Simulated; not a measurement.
Cf4+, 94 electrons, occupied as [Hg] 5f8 6p5 6d1 (not the ground configuration). All-electron calculation, Dirac Kohn-Sham, PBE, spin-unpolarised, spherical densities, finite nucleus; open shells fill j = l - 1/2 first; Fermi nuclear charge, rms radius 5.84 fm (estimated from 0.836 A^(1/3) + 0.57 fm). Program: a radial shooting solver on a logarithmic mesh with Libxc functionals.

Normalised radial functions P(r) = r R(r) (large component), r in bohr:

| r | 6p1/2 |
|---|---|
| 0.00126 | 0.0204 |
| 0.001988 | 0.0307 |
| 0.003137 | 0.0472 |
| 0.004909 | 0.0727 |
| 0.007746 | 0.1113 |
| 0.01222 | 0.1605 |
| 0.01913 | 0.1979 |
| 0.03018 | 0.1658 |
| 0.04761 | -0.0090 |
| 0.07452 | -0.2425 |
| 0.1176 | -0.1639 |
| 0.1855 | 0.3048 |
| 0.2904 | 0.1713 |
| 0.4581 | -0.5322 |
| 0.7228 | 0.0260 |
| 1.131 | 0.9733 |
| 1.785 | 0.7086 |
| 2.816 | 0.1492 |
| 4.408 | 0.0074 |
| 6.954 | 0.0000 |

6p1/2: eigenvalue -78.284 eV, 4 radial nodes at r = 0.0468, 0.139, 0.322, 0.716 bohr, <r> = 1.39 bohr, 90 % of the charge inside 1.99 bohr.

The calculation behind this took 0.32 s of wall time on one thread (processor not recorded).
